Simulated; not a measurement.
Abridged output of a molecular run:

```
Functional definition: HF
1584 factors; integrals over basis functions are off by at most 9.2e-4 eV
mean field evaluation 1: about -84983.1310 eV, gradient 3.3e1 eV
mean field evaluation 2: about -84983.5591 eV, gradient 3.3e1 eV
mean field evaluation 4: about -84986.7448 eV, gradient 5.5e0 eV
mean field evaluation 8: about -84986.8540 eV, gradient 5.5e-1 eV
mean field evaluation 16: about -84986.8568 eV, gradient 7.0e-6 eV
mean field -84986.85677148 eV, -3123.2093801912 hartree, gradient 7.0e-6 eV, S^2 0.000000; 0 other end points of the search recorded, 0 dependent functions left out; unrestricted orbitals would lower it
18 core orbitals not correlated: weight in the atoms' cores, before any rotation towards them, 1.000 or more for the frozen orbitals, at most 0.000 for the correlated occupied ones
reference -84986.85677148 eV, -3123.2093801912 hartree; 21, 21 occupied and 217, 217 virtual orbitals, 1584 factors
second order -29.47991847 eV of doubles, -0.00000000 eV of singles
cycle   1  -29.03689815 eV  change    4.4e-1 eV  update   1.3e-1
cycle   2  -29.84107546 eV  change   -8.0e-1 eV  update   4.0e-2
cycle   3  -29.99984547 eV  change   -1.6e-1 eV  update   1.8e-2
cycle   4  -29.98588767 eV  change    1.4e-2 eV  update   4.6e-3
cycle   5  -29.98618228 eV  change   -2.9e-4 eV  update   2.4e-3
cycle   6  -29.98735294 eV  change   -1.2e-3 eV  update   7.9e-4
cycle   7  -29.98685841 eV  change    4.9e-4 eV  update   4.3e-4
cycle   8  -29.98675568 eV  change    1.0e-4 eV  update   1.8e-4
cycle   9  -29.98680211 eV  change   -4.6e-5 eV  update   6.4e-5
cycle  10  -29.98677660 eV  change    2.6e-5 eV  update   1.7e-5
perturbative correction -1.56867966 eV, -0.0576479141 hartree
Total energy: -85018.41222773 eV, -3124.3690218194 hartree
```

Its atoms:

```xyz
9

Br    1.358   -0.001    2.394
C     0.517    0.105    0.721
C    -0.557   -0.738    0.347
C    -0.991   -0.462   -0.913
S    -0.100    0.806   -1.626
C     0.878    0.995   -0.244
H    -0.975   -1.503    0.987
H    -1.789   -0.940   -1.459
H     1.659    1.738   -0.206
```

Q: Which basis set was used?
A. def2-QZVPP
B. def2-SVPD
C. def2-TZVPP
D. cc-pV(D+d)Z

A: C. It gives 256 functions.

Q: Write the keys of the input that set method, charge and spin (a neutral closed shell needs none for the last two).

A: 
```yaml
correlation: {method: ccsd_t}
```

Wall times of runs on this molecule (9 atoms): CCSD(T)/def2-SVP single point, 13 s; CCSD(T)/def2-TZVPP single point, 5.6 min. They ran on 4 threads of Arm Neoverse V1. The hosts were shared, so the times are rough. The program was a development build.
